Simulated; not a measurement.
CH7AlOSSi can be A, `C[O][AlH][SiH2]S`, or B, `C[SiH](S)[AlH][OH]`.

Calculated with an electronic-structure code (gas phase, PBE0-D4/def2-TZVP geometries, no zero-point term in ΔE). CCSD(T)/CBS is the MP2 limit (def2-TZVPP, def2-QZVPP) plus CCSD(T) − MP2 in def2-TZVPP, frozen cores. DFT in def2-TZVPP. B3LYP here is the variant with VWN-RPA as its local correlation; programs differ in this. Each species was taken in one conformer, which may not be the lowest. Close contacts that the SMILES don't draw, and that count in the energies: Al···S 2.63 Å in `C[SiH](S)[AlH][OH]`.

Problem. Which isomer does CCSD(T)/CBS put lower? Give the gap. (An estimate is asked.)

Solution. The program gave: B, by 94.7 kJ/mol.

Problem. Give E(B) − E(A) in kJ/mol with B2PLYP, HF/def2-TZVPP, CCSD/def2-TZVPP, B3LYP, MP2/def2-TZVPP, B3LYP-D4, CCSD(T)/def2-TZVPP. (Best estimate.)

Solution. The calculation gave: B2PLYP -86.3, HF/def2-TZVPP -62.0, CCSD/def2-TZVPP -87.3, B3LYP -79.4, MP2/def2-TZVPP -101.5, B3LYP-D4 -83.9, CCSD(T)/def2-TZVPP -91.6. None reverses the order clearly.

Largest T1 diagnostic: 0.013.

In def2-TZVPP, CCSD(T) changes the Hartree–Fock value by −29.6 kJ/mol (the triples alone add −4.3 kJ/mol) and MP2 changes it by −39.5 kJ/mol. The D4 term adds −4.5 kJ/mol with B3LYP and −2.3 kJ/mol with PBE0; it sums over pairs of atoms, weighted by their polarisabilities, and B3LYP, whose exchange is more repulsive, gets the larger term.

Wall times of runs on species here (12 atoms): PBE0-D4/def2-TZVPP single point (2 runs), 4.2 to 5.5 s each; MP2/def2-QZVPP single point (2 runs), 27 to 30 s each; PBE0-D4/def2-TZVP relaxation (2 runs), 50 s to 2.6 min each; PBE0-D4/def2-TZVP vibrational analysis, 3.9 min. They ran on 4 threads of Arm Neoverse V2 or virtual AMD Turin. The hosts were shared, so the times are rough. The program was a development build.
